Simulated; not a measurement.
Reactions of ClH$_{6}$NSi$_{2}$ (`N[SiH2][SiH2]Cl`).

Computed with an electronic-structure code on PBE0-D4/def2-TZVP structures; ΔE is electronic, products minus reactants. CCSD(T)/CBS is the MP2 limit (def2-TZVPP, def2-QZVPP) plus CCSD(T) − MP2 in def2-TZVPP, frozen cores. This one scheme is used for every species. DFT in def2-TZVPP. B3LYP here is the variant with VWN-RPA as its local correlation; programs differ in this. For Ge, Se outer-core shells are correlated without core-valence functions, which leaves a few kJ/mol of doubt a bond. Scalar relativity is left out up to krypton. Each species was taken in one conformer, which may not be the lowest.

| reaction | B2PLYP (eV) | PBE0-D4 (eV) | B3LYP-D4 (eV) | ωB97X-V (eV) | CCSD(T)/CBS(def2) (eV) |
| --- | --- | --- | --- | --- | --- |
| `N[SiH2][SiH2]Cl` + GeH₄ → `Cl[SiH2][GeH3]` + `N[SiH3]` | -0.19 | -0.13 | -0.15 | -0.14 | -0.18 |
| `N[SiH2][SiH2]Cl` + `C=CN[SiH2]Cl` → `C=CN([SiH2]Cl)[SiH2]Cl` + `N[SiH3]` | -0.59 | -0.47 | -0.58 | -0.58 | -0.65 |
| `N[SiH2][SiH2]Cl` + `C[SeH]` → `C[Se][SiH2]Cl` + `N[SiH3]` | -0.73 | -0.65 | -0.69 | -0.68 | -0.75 |
| `N[SiH2][SiH2]Cl` + CH₃OH → `CO[SiH2][SiH2]N` + HCl | 0.13 | 0.20 | 0.12 | 0.14 | 0.15 |
| `N[SiH2][SiH2]Cl` + `N[SiH](N)O` → `N[SiH2]N[SiH](N)O` + `[SiH3]Cl` | -0.90 | -0.78 | -0.88 | -0.86 | -0.89 |
| `N[SiH2][SiH2]Cl` + H₂Se → `N[SiH2][SeH]` + `[SiH3]Cl` | -0.81 | -0.70 | -0.73 | -0.74 | -0.79 |
| `N[SiH2][SiH2]Cl` + `NCF` → `FCN[SiH2]Cl` + `N[SiH3]` | -0.62 | -0.44 | -0.55 | -0.56 | -0.59 |
| `N[SiH2][SiH2]Cl` + `N[Si](O)(Cl)Cl` → `N[SiH2]O[Si](N)(Cl)Cl` + `[SiH3]Cl` | -1.45 | -1.25 | -1.43 | -1.40 | -1.42 |
| `N[SiH2][SiH2]Cl` + `[AlH2][SH]` → `N[SiH2][S][AlH2]` + `[SiH3]Cl` | -0.81 | -0.75 | -0.77 | -0.78 | -0.82 |
| `N[SiH2][SiH2]Cl` + `NCN` → `NCN[SiH2]N` + `[SiH3]Cl` | -0.74 | -0.56 | -0.68 | -0.67 | -0.71 |

Largest T1 diagnostic: 0.012, for GeH₄.

Wall times of runs on species here (2 to 15 atoms): PBE0-D4/def2-TZVPP single point (24 runs), 0.2 to 5.5 s each on 2 to 4 threads, plus one NVIDIA H100 GPU for 3 of the runs; PBE0-D4/def2-TZVP vibrational analysis (19 runs), 1.5 s to 3.6 min each on 2 to 4 threads, plus one NVIDIA H100 GPU for one of the runs. They ran on various AMD EPYC, Arm Neoverse and Intel Xeon processors (where recorded). Some hosts and some GPUs were shared with other jobs. The program was a development build.
